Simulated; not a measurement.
Computed with an electronic-structure code on PBE0-D4/def2-TZVP structures; ΔE is electronic, products minus reactants. CCSD(T)/CBS adds triple-zeta CCSD(T) − MP2 to the extrapolated MP2 energy (def2 sets, frozen cores). Functionals use def2-TZVPP. B3LYP here is the variant with VWN-RPA as its local correlation; programs differ in this. HSE06 is defined as in plane-wave codes. def2 core potentials past Kr. For Br, Hf outer-core shells are correlated without core-valence functions, which leaves a few kJ/mol of doubt a bond. Scalar relativity is left out up to krypton. Each species was taken in one conformer, which may not be the lowest.

Consider the formal exchange of groups at the Hf–F bond: `[F][Hf]([F])([Cl])[Br]` + `Oc1ccccc1` → `[OH][Hf]([F])([Cl])[Br]` + `Fc1ccccc1`.

`[F][Hf]([F])([Cl])[Br]`:

```xyz
5

F    -0.122    1.209   -1.522
Hf    0.054   -0.006   -0.092
F     0.928   -1.546   -0.736
Cl    1.341    0.964    1.588
Br   -2.200   -0.621    0.763
```

`Oc1ccccc1`:

```xyz
13

O    -0.545   -2.268   -0.858
C    -0.253   -1.031   -0.384
C    -0.888   -0.622    0.782
C    -0.621    0.632    1.304
C     0.275    1.487    0.676
C     0.905    1.072   -0.487
C     0.646   -0.182   -1.019
H    -0.043   -2.425   -1.663
H    -1.585   -1.297    1.264
H    -1.120    0.944    2.214
H     0.480    2.466    1.090
H     1.607    1.727   -0.989
H     1.142   -0.503   -1.931
```

`[OH][Hf]([F])([Cl])[Br]`:

Cartesian coordinates in Å:
```
O 1.144 0.785 -0.499
Hf -0.262 -0.272 0.180
F 0.414 -1.358 1.576
Cl -1.099 -1.655 -1.514
Br -2.070 1.200 1.087
H 1.873 1.300 -0.829
```

`Fc1ccccc1`:

Z-matrix (Å, degrees):
```
C
C 1 1.381
C 1 1.381 2 122.3
F 1 1.340 2 118.9 3 -180.0
C 2 1.387 1 118.5 3 -0.0
H 2 1.083 1 119.7 3 180.0
C 3 1.387 1 118.5 2 0.0
H 3 1.083 1 119.7 2 180.0
C 5 1.387 2 120.5 1 0.0
H 5 1.084 2 119.4 1 180.0
H 7 1.084 3 119.4 1 180.0
H 9 1.083 5 120.1 2 -180.0
```

| level | ΔE (kJ/mol) | difference from CCSD(T)/CBS |
| --- | --- | --- |
| LDA (SPW92) | 49.4 | 3.8 |
| PBE-D4 | 53.3 | 7.7 |
| revPBE-D4 | 57.0 | 11.4 |
| BLYP-D4 | 50.4 | 4.8 |
| B97M-V | 49.9 | 4.3 |
| PBE0-D4 | 49.5 | 3.9 |
| B3LYP-D4 | 46.9 | 1.3 |
| r2SCANh-D4 | 49.4 | 3.8 |
| r2SCAN0-D4 | 47.7 | 2.1 |
| HSE06-D4 | 49.5 | 3.9 |
| BHLYP-D4 | 42.8 | -2.8 |
| CAM-B3LYP-D4 | 44.2 | -1.4 |
| ωB97M-V | 44.8 | -0.8 |
| B2PLYP | 46.5 | 0.9 |
| PBE-QIDH | 47.5 | 1.9 |
| revPBE | 53.7 | 8.1 |
| BLYP | 49.0 | 3.4 |
| r2SCAN | 50.6 | 5.0 |
| PBE0 | 49.1 | 3.5 |
| r2SCANh | 49.2 | 3.6 |
| r2SCAN0 | 47.5 | 1.9 |
| HSE06 | 49.2 | 3.6 |
| BHLYP | 42.7 | -2.9 |
| CAM-B3LYP | 43.9 | -1.7 |
| RPA@PBE/def2-TZVPP | 45.7 | 0.1 |
| HF/def2-SVP | 37.0 | -8.6 |
| MP2/def2-SVP | 47.4 | 1.8 |
| CCSD/def2-SVP | 44.1 | -1.5 |
| CCSD(T)/def2-SVP | 45.8 | 0.2 |
| HF/def2-TZVPP | 38.4 | -7.2 |
| MP2/def2-TZVPP | 46.4 | 0.8 |
| SCS-MP2/def2-TZVPP | 45.0 | -0.6 |
| CCSD/def2-TZVPP | 43.0 | -2.6 |
| CCSD(T)/def2-TZVPP | 44.7 | -0.9 |
| HF/def2-QZVPP | 40.1 | -5.5 |
| MP2/def2-QZVPP | 47.5 | 1.9 |
| SCS-MP2/def2-QZVPP | 46.1 | 0.5 |
| HF/CBS(def2) | 40.3 | -5.3 |
| MP2/CBS(def2) | 47.3 | 1.7 |
| CCSD/CBS(def2) | 43.9 | -1.7 |
| CCSD(T)/CBS | 45.6 | 0 |

Largest T1 diagnostic among the species: 0.014.

From BLYP to BHLYP (50 % exact exchange), in def2-TZVPP and without D4, ΔE moves by −6.3 kJ/mol. In def2-TZVPP, CCSD(T) changes the Hartree–Fock value by +6.3 kJ/mol (the triples alone add +1.7 kJ/mol) and MP2 changes it by +8.0 kJ/mol. Leaving LDA and LC-ωPBE aside and taking each functional with its dispersion term where it has one, the values spread over 14.2 kJ/mol, from BHLYP-D4 to revPBE-D4. LDA lies −3.4 kJ/mol from PBE without D4.

CCSD(T)/CBS has its own doubt, a few kJ/mol and more with outer-core shells, so smaller differences from it don't rank the levels.

Wall times of runs on species here (5 to 13 atoms): BLYP-D4/def2-TZVPP single point (4 runs), 2.4 to 6 s each on 2 to 4 threads, plus one NVIDIA H100 GPU for one of the runs; PBE0-D4/def2-TZVPP single point (4 runs), 3.7 to 6 s each on 2 to 4 threads, plus one NVIDIA H100 GPU for one of the runs; CAM-B3LYP-D4/def2-TZVPP single point (4 runs), 3.8 to 12 s each on 2 to 4 threads, plus one NVIDIA H100 GPU for one of the runs; B97M-V/def2-TZVPP single point (4 runs), 9 to 10 s each on 2 to 4 threads, plus one NVIDIA H100 GPU for one of the runs; MP2/def2-QZVPP single point (4 runs), 6.5 to 42 s each on 2 to 4 threads, plus one NVIDIA H100 GPU for one of the runs; CCSD(T)/def2-TZVPP single point (4 runs), 6 s to 5.1 min each on 2 to 4 threads, plus one NVIDIA H100 GPU for one of the runs. They ran on various AMD EPYC, Arm Neoverse and Intel Xeon processors. The hosts and some GPUs were shared with other jobs. The program was a development build.
